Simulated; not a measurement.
Basis sets compared for Nb3C3. The state is a doublet with charge 0. Geometry PBE0-D4/def2-SVP. The program on 4 threads of Arm Neoverse V2 on a shared host; times are rough, and most runs start from earlier orbitals.

| atom | x (Å) | y (Å) | z (Å) |
| --- | --- | --- | --- |
| Nb1 | 1.0476 | -0.3884 | -0.9896 |
| Nb2 | -0.9489 | -1.0070 | 0.3683 |
| Nb3 | 1.3096 | 0.1182 | 1.4924 |
| C4 | -0.0973 | 1.0038 | -1.9256 |
| C5 | -0.4440 | -0.2517 | 2.0407 |
| C6 | -0.8670 | 0.5251 | -0.9861 |

In the def2 sets Nb takes a core potential; there is no spin–orbit coupling. Another isomer (doublet) lies 0.44 eV lower at PBE0-D4/def2-TZVP; other spin states weren't run for this one.

Binding counts from free atoms (Nb sextet, C triplet) in the same basis, without a counterpoise term.

| level | functions | energy (Eh) | HOMO (eV) | LUMO (eV) | binding per atom (eV) | wall time |
| --- | --- | --- | --- | --- | --- | --- |
| PBE-D4/def2-SVP | 135 | -284.8940 | -4.02 | -3.59 | 5.31 | 5.5 s |
| PBE0-D4/def2-SVP | 135 | -284.7416 | -5.00 | -2.79 | 4.75 | 15 s |

(1) Estimate the rows for PBE-D4/def2-TZVP (with forces), PBE0-D4/def2-TZVP.

## Answers

(1) 
| level | functions | energy (Eh) | HOMO (eV) | LUMO (eV) | binding per atom (eV) | wall time |
| --- | --- | --- | --- | --- | --- | --- |
| PBE-D4/def2-TZVP (with forces) | 213 | -285.0674 | -3.99 | -3.54 | 5.27 | 8.5 s |
| PBE0-D4/def2-TZVP | 213 | -284.9166 | -4.94 | -2.72 | 4.73 | 28 s |
